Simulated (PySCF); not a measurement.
H6BN, charge +1, doublet, at a GFN2-xTB geometry (a state made from the parent by changing its charge; the spin is typed, not shown lowest).

Input for PySCF:
```python
from pyscf import gto, scf, dft, solvent

mol = gto.Mole()
mol.atom = '''
    B    -0.85051203    0.06525178   -0.06216762
    N     0.70357850   -0.08009044    0.02427321
    H    -1.30954677   -0.64628740   -0.87230335
    H    -1.20459559    1.22132277   -0.09425435
    H    -1.37603601    0.05512166    1.02715637
    H     0.95331946   -1.04940407    0.24390669
    H     1.13826137    0.52765231    0.72274386
    H     1.12610821    0.12596886   -0.88632359
'''
mol.basis = '6-31g'
mol.charge = 1
mol.spin = 1
mol.verbose = 4
mol.build()

mf = dft.UKS(mol)
mf.xc = 'b3lyp'
mf = mf.PCM()
mf.with_solvent.method = 'IEF-PCM'
mf.with_solvent.eps = 19.264
mf.kernel()
mf.analyze()
```

What total energy does B3LYP/6-31G, IEF-PCM(2-propanol) (PySCF) give?

-82.9540 Eh

Give the <S^2> at the level B3LYP/6-31G, IEF-PCM(2-propanol).

0.753

What is the computed number of basis functions (B3LYP/6-31G, IEF-PCM(2-propanol))?

30

What is the computed nuclear repulsion energy (B3LYP/6-31G, IEF-PCM(2-propanol))?

41.3728 Eh

These values belong to the state on which the SCF converged, which isn't shown to be the lowest.
